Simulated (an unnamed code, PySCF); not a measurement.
Gas-phase reaction R1 → P1 + P2, each structure at its B3LYP-D3(BJ)/def2-SVP stationary point, reached from a drawn start (curvature not checked).
R1: Cl3Sc (SMILES [Cl][Sc]([Cl])[Cl]), charge 0, multiplicity 1.
P1, Cl2Sc (SMILES [Cl][Sc][Cl]) (charge 0, multiplicity 2):
```json
[
 {"atom": "Sc", "x (Å)": "0.0029", "y (Å)": "0.0040", "z (Å)": "-0.6253"},
 {"atom": "Cl", "x (Å)": "2.0762", "y (Å)": "-0.0058", "z (Å)": "0.3224"},
 {"atom": "Cl", "x (Å)": "-2.0791", "y (Å)": "0.0018", "z (Å)": "0.3028"}
]
```
P2: Cl atom, charge 0, multiplicity 2.

```tsv
level	reaction energy (kJ/mol)	cost
HF/def2-SVP	378.0	-
HF/def2-QZVPP	388.4	-
SVWN5/def2-TZVPP	556.5	×0.6
BLYP/def2-TZVPP	483.4	×1
r2SCAN/def2-TZVPP	505.9	×3
M06-2X/def2-TZVPP	482.6	-
MP2/def2-TZVPP	535.3	-
SCS-MP2/def2-TZVPP	523.0	-
SCS-MP2/def2-QZVPP	528.0	-
CCSD/def2-SVP	473.6	-
CCSD/def2-QZVPP	498.3	-
CCSD(T)/def2-TZVPP	508.3	×4
CCSD(T)/def2-QZVPP	514.3	×20*
CCSD(T)/CBS(def2-TZVPP, def2-QZVPP)	519.7	×20*
```

P less R. No zero-point or thermal terms; singlets are restricted closed shells; open shells are unrestricted; no spin–orbit coupling. The spin states of the d-block species are the ones drawn and need not be the lowest.

Frozen-core correlation throughout. CBS(a, b) extrapolates the correlation energy as X⁻³ and adds the Hartree–Fock energy of set b.

Doubts at one or more of the structures used: T1 above 0.05 (CCSD/def2-SVP, CCSD/def2-QZVPP, CCSD(T)/def2-TZVPP, CCSD(T)/def2-QZVPP, CCSD(T)/CBS(def2-TZVPP, def2-QZVPP)).

Run with the unnamed code (Gaussian basis) for Hartree–Fock, density functionals and correlated methods; PySCF for M06-2X. No computed number here is a measurement.

Costs are rough ratios of core time to PBE/def2-TZVPP (about 60 s over the structures, on one shared machine); a dash marks a level with no comparable run of its own. A star marks coupled-cluster runs past 200 virtual orbitals, where the program's memory plan changes under this machine's limit, so their costs aren't comparable with smaller runs.

The unnamed code is a quantum-chemistry and plane-wave program.
